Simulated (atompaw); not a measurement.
# Cutoff test, Np, PAW (atompaw)

neptunium (Np), PAW, made with atompaw 4.2.0.5 (PBE, scalar-relativistic). Core [Xe] 4f14 5d10, reference 5f4 6s2 6p6 6d0 7s0 7p0 (charge +3). Waves: 6s (bound); 7s (bound, empty); 6p (bound); 7p (bound, empty); 6d (bound, empty); 6d channel at -1.05 Ry; 5f (bound); 5f channel at 0.2 Ry. Local part: bessel scheme, radius 2.20 bohr. Core correction: smooth core density matched at 2.35 bohr. Augmentation charge: sinc compensation charge, radius 2.10 bohr; PAW radius 2.85 bohr; waves and projectors: bloechl.

The pseudo-atom Hamiltonian at the reference potential is diagonalised in spherical Bessel functions j_l(qr) that vanish at 20 bohr, with q² up to the cutoff. All-electron valence levels (Ry): 6s -5.3625, 7s -1.6331, 6p -3.4290, 7p -1.1857, 6d -1.6561, 5f -1.9896.

Question: How do the lowest levels (Ry) of each channel move with the cutoff, and are there ghosts?

Answer:

```csv
cutoff (Ry),s #1,s #2,p #1,p #2,d #1,f #1,Σ f·Δε (mRy)
8,-5.3402,-1.6305,-3.3825,-1.1664,-1.6449,-1.5343,2145.1
10,-5.3568,-1.6327,-3.4148,-1.1792,-1.6534,-1.7299,1135.2
12,-5.3612,-1.6329,-3.4257,-1.1841,-1.6557,-1.8479,589.6
15,-5.3623,-1.6329,-3.4288,-1.1856,-1.6561,-1.9344,222.9
18,-5.3625,-1.6331,-3.4290,-1.1857,-1.6561,-1.9608,115.5
21,-5.3625,-1.6331,-3.4290,-1.1857,-1.6561,-1.9751,58.0
30,-5.3625,-1.6331,-3.4290,-1.1857,-1.6561,-1.9883,4.9
35,-5.3625,-1.6331,-3.4290,-1.1857,-1.6561,-1.9893,1.1
40,-5.3625,-1.6331,-3.4290,-1.1857,-1.6561,-1.9895,0.4
45,-5.3625,-1.6331,-3.4290,-1.1857,-1.6561,-1.9895,0.0
50,-5.3625,-1.6331,-3.4290,-1.1857,-1.6561,-1.9896,0.0
400,-5.3625,-1.6331,-3.4290,-1.1857,-1.6561,-1.9896,0.0
```

Result: no extra level below or beside the all-electron valence levels (s, p, d, f tested); 10 mRy is reached at 30 Ry and 1 mRy at 40 Ry.

Run time: the atompaw run behind this needed 17 s (wall time) on one thread (processor not recorded).
